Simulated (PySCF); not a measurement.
Rigid-rotor lines calculated for a species of formula C3H9AuBrPS (commonest isotopes; PBE0-D3(BJ)/def2-SVP geometry optimisation, gas phase, def2 core potentials past Kr (PySCF 2.14.0)), labelled J(Ka,Kc):

```tsv
transition	MHz
1(1,1) ← 0(0,0)	2223.6
1(0,1) ← 0(0,0)	675.0
2(0,2) ← 1(0,1)	1349.6
2(1,2) ← 1(1,1)	1322.4
2(1,1) ← 1(1,0)	1377.5
```

Task: Find the rotational constants.

Result: 1(0,1) ← 0(0,0) is B + C, 2(1,1) ← 1(1,0) is 3B + C and 2(1,2) ← 1(1,1) is B + 3C, so B − C is half the difference of the last two, 27.5 MHz. 1(1,1) ← 0(0,0) is A + C. A = 1899.9, B = 351.3, C = 323.7 MHz.

Task: What moments of inertia, asymmetry and inertial defect follow?

Result: I = 505379 MHz·u·Å² over each constant: Ia = 266.00, Ib = 1438.75, Ic = 1561.15 u·Å²; κ = (2B − A − C)/(A − C) = -0.965 (near-prolate asymmetric top); Δ = Ic − Ia − Ib = -143.60 u·Å².

Task: Which dipole components do these lines need?

Result: μa and μb (a-type: ΔKa even, ΔKc odd; b-type: both odd). The calculation gives |μa| = 10.72 D, |μb| = 3.00 D, |μc| = 0.00 D.

Task: Predict further lines from these constants: 2(2,1) ← 1(1,0); 2(2,1) ← 2(1,2); 2(1,2) ← 1(0,1); 2(1,1) ← 2(0,2); 2(2,0) ← 2(1,1); 1(1,0) ← 1(0,1); 2(2,0) ← 1(1,1).

Result: 
```csv
transition,MHz,type,branch
"1(1,0) ← 1(0,1)",1576,b,Q
"2(1,1) ← 2(0,2)",1604,b,Q
"2(1,2) ← 1(0,1)",2871,b,R
"2(2,0) ← 2(1,1)",4646,b,Q
"2(2,1) ← 2(1,2)",4729,b,Q
"2(2,1) ← 1(1,0)",6023,b,R
"2(2,0) ← 1(1,1)",6051,b,R
```

Task: Which structure gave them?

Result: `C[P+](C)(C)[S-]->[Au][Br]` (Au(SPMe3)Br), point group Cs. Three constants can't fix a structure by themselves; this is the one that was computed:
```xyz
16
C3H9AuBrPS angstrom
Au    -0.782   -1.606   -2.502
S     -1.091   -1.920   -0.195
P     -0.148   -0.226    0.350
C     -0.937    1.279   -0.271
C     -0.166   -0.117    2.157
C      1.585   -0.157   -0.166
H     -0.428    2.171    0.123
H     -1.991    1.277    0.042
H     -0.896    1.272   -1.369
H      0.346    0.794    2.498
H     -1.209   -0.109    2.502
H      0.336   -1.003    2.573
H      1.622   -0.149   -1.265
H      2.098   -1.059    0.196
H      2.071    0.744    0.238
Br    -0.444   -1.225   -4.844
```

No PBE0-D3(BJ)/def2-SVP frequencies stand behind this structure, so it isn't proved a minimum. Zero-point vibration and centrifugal distortion are left out. A rigid rotor knows nothing of internal rotation, which can split or shift real lines. Quadrupole hyperfine structure (79Br) is left out.

The run took 7.0 min of wall time on one thread, Arm Neoverse V1 (aarch64), no GPU, shared host with 32 logical CPUs at a one-minute load of 20, and the process peaked at 0.91 GiB of memory. These figures are those of the optimisation.
